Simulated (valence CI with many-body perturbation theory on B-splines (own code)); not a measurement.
Mc82+: fill in the table

Level of theory: relativistic CI+MBPT: five valence electrons over a frozen Dirac-Fock core [Ar] 3d10, radial functions for each j: 11 s, 11 p, 10 d, 8 f, 5 g, 2 h, with the one-electron correlation potential Σ1 (screened to all orders), the two-electron term Σ2, the three-electron term Σ3, Breit, model QED; selected single and double excitations, second order for the rest, scaled by the run's own slope (own B-spline code, finite nucleus).

The last digits are not significant, and no measured levels were compared; by estimate large intervals hold to a few tenths of a per cent, small ones and those within an open d or f shell to about a per cent. Among the levels kept, up to 2300 cm⁻¹ of a level comes from second order outside the variational space, and about a tenth of that is noise between levels of different J, which matters for small intervals. The start configuration was taken from a lighter ion of the sequence.

| Level | E (Ry) |
| --- | --- |
| (4s^2 4p1/2^2 4p3/2) J=3/2 | 0.00 |
| (4s^2 4p1/2^2 4d3/2) J=3/2 | 22.87 |
| (4s^2 4p1/2^2 4d5/2) J=5/2 | ? |
| (4s^2 4p1/2^2 4f5/2) J=5/2 | ? |
| (4s^2 4p1/2^2 4f7/2) J=7/2 | 67.33 |
| (4s^2 4p1/2 4p3/2^2) J=3/2 | ? |
| (4s^2 4p1/2 4p3/2^2) J=5/2 | 81.82 |
| (4s^2 4p1/2 4p3/2^2) J=1/2 | 82.78 |
| (4s 4p1/2^2 4p3/2^2) J=5/2 | 97.39 |
| (4s 4p1/2^2 4p3/2^2) J=1/2 | ? |
| (4s 4p1/2^2 4p3/2^2) J=3/2 | 99.57 |
| (4s^2 4p1/2 4p3/2 4d3/2) J=5/2 [a] | 103.83 |
| (4s^2 4p1/2 4p3/2 4d3/2) J=3/2 [a] | ? |
| (4s^2 4p1/2 4p3/2 4d3/2) J=1/2 [a] | 104.00 |
| (4s^2 4p1/2 4p3/2 4d3/2) J=7/2 | 104.56 |
| (4s^2 4p1/2 4p3/2 4d3/2) J=5/2 [b] | 106.61 |
| (4s^2 4p1/2 4p3/2 4d3/2) J=3/2 [b] | 106.94 |
| (4s^2 4p1/2 4p3/2 4d3/2) J=1/2 [b] | ? |
| (4s^2 4p1/2 4p3/2 4d5/2) J=7/2 [a] | 118.05 |
| (4s^2 4p1/2 4p3/2 4d5/2) J=9/2 | 118.81 |

Levels are named by their leading jj configuration (3d3/2^4 stands for four electrons in 3d with j = 3/2), which in mixed levels can hold well under half, so a name can repeat and another be missing. Letters in brackets count levels of one name in rising energy.

Problem. The levels stand in rising order. What does the calculation give for the missing energies?

Solution. (4s^2 4p1/2^2 4d5/2) J=5/2 38.18; (4s^2 4p1/2^2 4f5/2) J=5/2 62.37; (4s^2 4p1/2 4p3/2^2) J=3/2 81.17; (4s 4p1/2^2 4p3/2^2) J=1/2 99.47; (4s^2 4p1/2 4p3/2 4d3/2) J=3/2 [a] 103.98; (4s^2 4p1/2 4p3/2 4d3/2) J=1/2 [b] 107.04.

The run behind this needed 4.6 min of wall time on one thread of Arm Neoverse V1. The host was shared with other jobs, which can slow a run.
